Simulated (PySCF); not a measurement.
Ground-state electric properties of a mixed set of molecules.

All values: wB97X-D/def2-SVPD (PySCF) at PBE0-D3(BJ)/def2-SVP geometries, gas phase, one conformer each. Core orbitals are frozen in the response; Δα² is half the sum of the squared differences of the principal polarisabilities.

(1) Rank by HOMO–LUMO gap, lowest first.
A. `C=C1C=C1CCC`
B. `C=C1CC/C1=C/C`
C. `C=C(C[SiH3])B(O)O`

(2) Rank by mean static polarisability, lowest first.
A. `CS[SiH2]N(C)C`
B. `C=CC(=C)/C=C\C`
C. `C=C(C[SiH3])B(O)O`
D. `C=CC(C=C)=CC`

(3) Rank by dipole moment, highest first.
A. `[CH2:1]=[C:2]1[CH:3]=[C:4]1[CH2:5][CH2:6][CH3:7]` with C3–C4–C5–C6 0°, C4–C5–C6–C7 180°
B. `[CH2:1]=[C:2]([CH2:3][SiH3:4])[B:5]([OH:6])[OH:7]` with C1–C2–C3–Si4 112°, C2–B5–O6–H 4°, C2–B5–O7–H 178°
C. `[CH2:1]=[CH:2][C:3](=[CH2:4])/[CH:5]=[CH:6]\[CH3:7]` with C1–C2–C3–C4 174°, C2–C3–C5–C6 -64°
D. `[CH2:1]=[CH:2][C:3]([CH:4]=[CH2:5])=[CH:6][CH3:7]` with C1–C2–C3–C4 10°, C2–C3–C4–C5 -139°
E. `[CH3:1][S:2][SiH2:3][N:4]([CH3:5])[CH3:6]` with C1–S2–Si3–N4 -146°, S2–Si3–N4–C5 -135°

## Answers

(1) B (8.86 eV), A (9.22 eV), C (10.21 eV).

(2) C (12.82 Å³), B (13.27 Å³), D (13.68 Å³), A (14.10 Å³).

(3) A (2.85 D), B (1.65 D), E (1.24 D), D (0.69 D), C (0.43 D).

All values together:

| SMILES | formula | μ (D) | HOMO (eV) | LUMO (eV) | α (Å³) | Δα (Å³) | electrons | α per electron (Å³) | ΔSCF removal energy (eV) |
| --- | --- | --- | --- | --- | --- | --- | --- | --- | --- |
| C=CC(=C)/C=C/C | C7H10 | 0.54 | -8.06 | 0.73 | 13.74 | 8.22 | 52 | 0.264 | 8.14 |
| CS[SiH2]N(C)C | C3H11NSSi | 1.24 | -8.28 | 1.86 | 14.10 | 4.74 | 66 | 0.214 | 8.33 |
| C=CC(C=C)=CC | C7H10 | 0.69 | -8.09 | 0.75 | 13.68 | 7.46 | 52 | 0.263 | 8.16 |
| C=C1CC/C1=C/C | C7H10 | 0.36 | -8.06 | 0.80 | 12.87 | 6.29 | 52 | 0.248 | 8.16 |
| C=C1C=C1CCC | C7H10 | 2.85 | -7.52 | 1.70 | 12.70 | 6.84 | 52 | 0.244 | 7.72 |
| C=CC(=C)/C=C\C | C7H10 | 0.43 | -8.34 | 0.76 | 13.27 | 5.81 | 52 | 0.255 | 8.44 |
| C=C(C[SiH3])B(O)O | C3H9BO2Si | 1.65 | -9.17 | 1.04 | 12.82 | 4.48 | 62 | 0.207 | 9.30 |

Conformers: `[CH2:1]=[CH:2][C:3](=[CH2:4])/[CH:5]=[CH:6]/[CH3:7]` with C1–C2–C3–C4 -156°, C2–C3–C5–C6 24°; `[CH3:1][S:2][SiH2:3][N:4]([CH3:5])[CH3:6]` with C1–S2–Si3–N4 -146°, S2–Si3–N4–C5 -135°; `[CH2:1]=[CH:2][C:3]([CH:4]=[CH2:5])=[CH:6][CH3:7]` with C1–C2–C3–C4 10°, C2–C3–C4–C5 -139°; `[CH2:1]=[C:2]1[CH:3]=[C:4]1[CH2:5][CH2:6][CH3:7]` with C3–C4–C5–C6 0°, C4–C5–C6–C7 180°; `[CH2:1]=[CH:2][C:3](=[CH2:4])/[CH:5]=[CH:6]\[CH3:7]` with C1–C2–C3–C4 174°, C2–C3–C5–C6 -64°; `[CH2:1]=[C:2]([CH2:3][SiH3:4])[B:5]([OH:6])[OH:7]` with C1–C2–C3–Si4 112°, C2–B5–O6–H 4°, C2–B5–O7–H 178°.

**Question.** By how much does the ΔSCF value exceed −ε(HOMO) over the species that have both?

**Answer.** By 0.05 to 0.20 eV, 0.10 eV on average, over 7 species.

Timing: 7 timed runs behind this (TDDFT wB97X-D/def2-SVPD; inputs of 16 to 17 atoms) took 67 s to 2.8 min of wall time each (median 84 s), on one thread of Arm Neoverse N1 (where recorded). Some hosts were shared, so the times are rough.
